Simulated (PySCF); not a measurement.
# Static response to an electric field

Compound: Mo(C(NH2)Me)(CO)5, C7H5MoNO5 (singlet state).
Structure used (PBE0-D3(BJ)/def2-SVP), in Å, numbered top down from 1:
```
atom  x, y, z in Å
Mo1   -0.136    0.068   -1.000
C2     0.011    0.086    1.195
C3     0.887   -0.847    1.968
N4    -0.664    0.914    1.959
H5     0.592   -1.885    1.752
H6     1.925   -0.752    1.616
H7     0.864   -0.690    3.062
H8    -1.294    1.596    1.550
H9    -0.585    0.913    2.976
C10   -0.258    0.037   -3.022
O11   -0.328    0.023   -4.168
C12    1.902    0.062   -1.095
O13    3.048    0.052   -1.128
C14   -2.170    0.070   -0.849
O15   -3.312    0.080   -0.750
C16   -0.139    2.105   -1.027
O17   -0.148    3.252   -1.040
C18   -0.132   -1.973   -0.968
O19   -0.126   -3.119   -0.946
```

Level: CAM-B3LYP/def2-SVPD (PySCF), static field, nuclei fixed, core orbitals frozen in the response. The polarisability tensor in these axes (au):

```
x   160.54  -5.80  -0.24
y    -5.80 162.34   1.40
z    -0.24   1.40 167.88
```

Diagonalise the tensor; give its mean and Δα, where Δα² is half the sum of the squared differences of the eigenvalues.

Principal values 155.52, 166.36 and 168.88 au; mean 163.59 au = 24.24 Å³ = 26.97 × 10⁻⁴⁰ C²·m²/J; Δα = 12.29 au (8 % of the mean).

What is the dipole moment, and where does it point?

(-0.19, 0.74, 6.50) D, 6.55 D in size, pointing from the negative to the positive side. Measured along this direction, the outermost atoms are O11 at the negative end and H9 at the positive end.

Give the principal axes and the span of the nuclei along them.

Largest value along (-0.37, 0.49, 0.79), where the nuclei span 6.16 Å; middle along (0.54, -0.57, 0.61), 5.49 Å; least along (0.75, 0.65, -0.06), 4.80 Å. The response follows the extents in order.

Refractivity n − 1 of an ideal gas of it at 350 K and 1 atm, from the electronic α?

N = p/kT = 2.0968 × 10¹⁹ cm⁻³, so n − 1 = 2π × N × 24.24 × 10⁻²⁴ cm³ = 3194 × 10⁻⁶ at long wavelengths.

How large is μ²/3kT at 250 K beside α?

In Gaussian units μ²/3kT = 414.16 Å³ against 24.24 Å³, a ratio of 17.09; the Debye molar polarisation (4π/3)N_A(α + μ²/3kT) is 1105.9 cm³/mol, leaving out the vibrational part.

Find the Langevin capture rate constant for NH4+ (18.034 u) meeting this molecule (280.922 u), k = 2.342 × 10⁻⁹ cm³/s × √(α in Å³ / reduced mass in u).

The reduced mass is 16.95 u, so k = 2.80 × 10⁻⁹ cm³/s. The formula leaves out the permanent dipole, which adds to the capture rate.

Form Σ f/ω² (atomic units) for the 10 lowest TDDFT singlets, given as eV and f, and set it beside the mean polarisability, which is this sum over all singlets: 3.29, 0.0001; 3.50, 0.0070; 3.58, 0.0118; 3.59, 0.0033; 3.73, 0.0027; 3.76, 0.0006; 3.88, 0.0648; 3.96, 0.0145; 4.09, 0.0006; 4.22, 0.0179.

They add up to 6.11 au, 3.7 % of the 163.59 au; the largest single term is 3.18 au, from the state at 3.88 eV. Terms in order: 0.00, 0.42, 0.68, 0.19, 0.14, 0.03, 3.18, 0.69, 0.03, 0.74 au. Higher excitations give the rest. The strengths listed sum to 0.123.

Geometry: PBE0-D3(BJ)/def2-SVP; no solvent, vibrations or thermal averaging. Atoms past krypton carry effective core potentials; spin–orbit coupling is left out.

The run behind these numbers computed excited states as well. The run took 2.4 min wall, 5.3 min CPU (grids of density and orbitals included) on Intel Xeon Platinum 8375C at 2.90 GHz, 2 threads, shared host, and the process peaked at 3.0 GiB of memory.
